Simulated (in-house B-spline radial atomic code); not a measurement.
Configurations of Pu VI (Pu5+), with energies counted from [Rn] 5f3. Level of theory: Dirac-Hartree-Fock, average of configuration, Fermi nucleus of rms radius 5.8948 fm; calculated with a B-spline radial code for spherical atoms. Energies include first-order Breit, QED and recoil terms.

Occupations are held fixed; configurations that lie above the ionisation limit could autoionise.

```tsv
configuration	E - E(ref) (eV)	highest orbital	its <r> (bohr)
[Rn] 5f2 8p1	42.452	8p3/2	5.524
[Rn] 5f2 10s1	52.732	10s1/2	10.14
[Rn] 5f2 10p1	53.975	10p3/2	11.31
[Xe] 4f14 5d9 5f3 5g1 6s2 6p6	158.94	5g7/2	4.336
[Xe] 4f14 5d9 5f3 6s2 6p6 7g1	168.63	7g7/2	10.05
```

Problem. Order these further configurations by energy, lowest first.
A. [Xe] 4f14 5d10 5f3 6s2 6p5 9g1
B. [Xe] 4f14 5d10 5f3 6s2 6p5 9s1
C. [Rn] 5f2 5g1
D. [Xe] 4f14 5d9 5f4 6s2 6p6
E. [Rn] 5f2 8g1

Solution. C (44.875 eV), E (56.983 eV), B (64.258 eV), A (75.13 eV), D (112.95 eV).

Problem. How far above the reference does [Xe] 4f14 5d10 5f3 6s2 6p5 6d1 lie?

Solution. 31.035 eV; its least bound orbital is 6d5/2 with <r> = 2.152 bohr.

Time and hardware: 12 timed runs behind this needed 1.4 to 2 s of wall time each (median 1.6 s), on one thread (processor not recorded).
